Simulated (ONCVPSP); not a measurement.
# Pseudopotential generation for Ba: ONCV, Wu-Cohen, scalar-relativistic.

| Quantity | Value |
| --- | --- |
| Element | barium (Ba) |
| Generator | ONCVPSP 4.0.1 |
| Type | optimised norm-conserving Vanderbilt (ONCV) |
| Functional | Wu-Cohen |
| Relativity | scalar-relativistic |
| Frozen core | [Kr] 4d10 |
| Valence charge | 10 |
| Reference configuration | 5s2 5p6 5d0.5 6s1.5 |
| Partial waves | 5s+6s: rc 2.10 bohr, ncon 4, nbas 7, qcut 4.4 1/bohr, 2 projectors; 5p: rc 2.90 bohr, ncon 4, nbas 7, qcut 4.7 1/bohr, 2 projectors, debl 2.2 Ha; 5d: rc 3.90 bohr, ncon 4, nbas 8, qcut 4.4 1/bohr, 2 projectors, debl 2.3 Ha |
| Local potential | polynomial inside 1.70 bohr (lpopt 5, dvloc0 0 Ha) |
| Core correction | Teter function, fcfact 3, rcfact 1.25 |

All-electron outer shells of the reference configuration (Wu-Cohen, scalar-relativistic, ld1.x):

```csv
shell,level (eV),outermost node (bohr),outermost maximum (bohr)
4d,-88.93,0.32,0.70
5s,-33.02,0.80,1.47
5p,-18.11,0.86,1.67
6s,-3.00,1.97,4.21
5d,-1.65,1.00,2.52
```

**Question.** Estimate the cutoffs (Ha) at which the residual kinetic energy of the hardest occupied pseudo-wave falls to 1 and 0.1 mHa per electron.

**Answer.** 9.2 Ha and 24 Ha.

**Question.** Does the potential have ghost states?

**Answer.** No bound ghost flagged; GHOST(+) flagged for s at 68.8 eV.

**Question.** Which valence shell sets the plane-wave cutoff?

**Answer.** 5s: 9 Ha for 1 mHa per electron, against 8 Ha for 6s.

**Question.** Tests: 5s2 5p6 5d0 6s2; 5s2 5p6 5d0 6s1; 5s2 5p6 5d0 6s0; 5s2 5p6 5d0 6s1.5. Which has the largest error in its energy relative to the reference configuration, and how large is it?

**Answer.** 5s2 5p6 5d0 6s2, with +0.7 meV (all-electron minus pseudo) on -0.65 eV.

The ONCVPSP run behind this took 7.3 s of wall time on one thread (processor not recorded).
